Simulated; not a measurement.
Complexes of Cr with 4 d electrons: gap (eV) at several levels, gas phase, relaxed structures. HOMO and LUMO are taken over both spins. Singlets are spin-restricted. Names give formal oxidation states. The structures are stationary points that may keep the symmetry of their start. Remarks come from the PBE and PBE0 runs and from stability tests at other levels; not every state was tested. HOMO above LUMO (over both spins in singlets and doublets, within one spin in higher multiplets; at PBE or PBE0), or a gap under 0.15 eV within one spin, warns that the state may not be the lowest or that an electron is smeared out.

```tsv
species	state	geometry	PBE-D4/def2-SVP	PBE-D4/def2-TZVP	r2SCAN-D4/def2-TZVP	PBE0-D4/def2-SVP	PBE0-D4/def2-TZVP	remarks
[Cr(H2O)4]2+ (CrO4H8²⁺)	quintet	B3LYP-D4/def2-SVP	2.17	2.13	2.83	6.25	6.23	–
CrBr2	quintet	PBE-D4/def2-TZVP	0.01	0.03	0.48	2.79	2.99	near-degenerate levels, gap within one spin near zero, spin-contaminated (⟨S²⟩ up to 6.12)
CrMe2 (C2H6Cr)	quintet	PBE-D4/def2-TZVP	2.03	1.95	2.45	4.60	4.49	–
trans-Cr(acnac)2 (C10H16CrN2O2)	quintet	PBE-D4/def2-SVP	1.22	1.09	1.70	3.87	3.71	–
trans-Cr(H2O)2(hfac)2 (C10H6CrF12O6)	quintet	PBE-D4/def2-SVP	0.26	0.23	0.60	2.93	2.81	triplet lower at PBE
```

Problem. Estimate the rows for Cr(SH)2 (CrH2S2) (quintet, PBE-D4/def2-TZVP geometry); CrF2 (quintet, B3LYP-D4/def2-TZVP geometry).

Solution. 
| species | state | geometry | PBE-D4/def2-SVP | PBE-D4/def2-TZVP | r2SCAN-D4/def2-TZVP | PBE0-D4/def2-SVP | PBE0-D4/def2-TZVP | remarks |
| --- | --- | --- | --- | --- | --- | --- | --- | --- |
| Cr(SH)2 (CrH2S2) | quintet | PBE-D4/def2-TZVP | 1.03 | 1.01 | 1.40 | 3.37 | 3.58 | spin-contaminated (⟨S²⟩ up to 6.18) |
| CrF2 | quintet | B3LYP-D4/def2-TZVP | 0.68 | 0.68 | 1.40 | 4.21 | 4.33 | – |

Timing: 59 timed runs behind this (inputs of 3 to 35 atoms) took 1.2 s to 2.9 min of wall time each (median 5.5 s), on 2 to 4 threads of various AMD EPYC, Arm Neoverse and Intel Xeon processors, plus one NVIDIA H100 GPU for 17 of the runs. For example: PBE0-D4/def2-SVP single point (7 runs, 3 to 35 atoms), 1.4 to 36 s each on 2 to 4 threads, plus one NVIDIA H100 GPU for 2 of the runs; B3LYP-D4/def2-TZVP relaxation (3 atoms), 2.9 min on 2 threads. This isn't a like-for-like benchmark. The hosts and some GPUs were shared, and the program was a development build.
